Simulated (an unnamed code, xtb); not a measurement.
One start relaxed at several levels (xtb for GFN2-xTB, else the unnamed code in def2-TZVP; the unnamed code runs restricted): C2H6Ge2, drawn as [GeH2]=[C]1[CH2][GeH2]1.

```xyz
10

Ge     0.0339     1.3325    -1.6856
Ge    -0.2176    -0.2799     1.5382
C      0.7670    -1.1549     0.1210
C      0.2021     0.1334    -0.2919
H     -0.8698     2.6066    -1.1191
H     -0.8506     0.7866    -2.9058
H     -1.7056    -0.6359     1.7707
H      0.5315     0.5708     2.5637
H      1.8568    -1.2934     0.2776
H      0.2522    -2.0657    -0.2688
```
Charge 0, spin multiplicity 1.

Bonds are judged by distance (1.2 times the sum of covalent radii, 1.32 for bridging hydrogen, 1.5 where pieces are held stiffly; atoms across a flat four-ring of two O, N, S or halogen bridges, and doubly bridged s-block atoms, are not joined).

```json
[
 {"level": "GFN2-xTB", "first stationary point": "minimum", "lowering from it (kcal/mol)": "0.0", "final structure": "lost Ge–C (bonds: 1 C–C, 2 C–Ge, 2 C–H, 4 Ge–H)", "point group": "C1", "C–C bonds (Å)": "1.330", "C–Ge bonds (Å)": "1.844 to 2.230", "C–H bonds (Å)": "1.079 to 1.082", "lowest mode (cm⁻¹)": "91", "rough cost (core-s, shared machine)": "-"},
 {"level": "B3LYP (VWN5)-D3(BJ)", "first stationary point": "minimum", "lowering from it (kcal/mol)": "0.0", "final structure": "same bonds", "point group": "Cs", "C–C bonds (Å)": "1.499", "C–Ge bonds (Å)": "1.769 to 1.973", "C–H bonds (Å)": "1.088", "lowest mode (cm⁻¹)": "89", "rough cost (core-s, shared machine)": "500"}
]
```

GFN2-xTB: Another start of this set ends 67.1 kcal/mol lower at this level (bonds 1 C–C, 2 C–Ge, 4 C–H, 1 Ge–Ge, 4 Ge–H; Cs).
GFN2-xTB: The multiplicity was held at 1; other spin states were not compared, and one may lie lower.
B3LYP (VWN5)-D3(BJ): Another start of this set ends 46.2 kcal/mol lower at this level (bonds 1 C–C, 2 C–Ge, 3 C–H, 1 Ge–Ge, 3 Ge–H; C1).
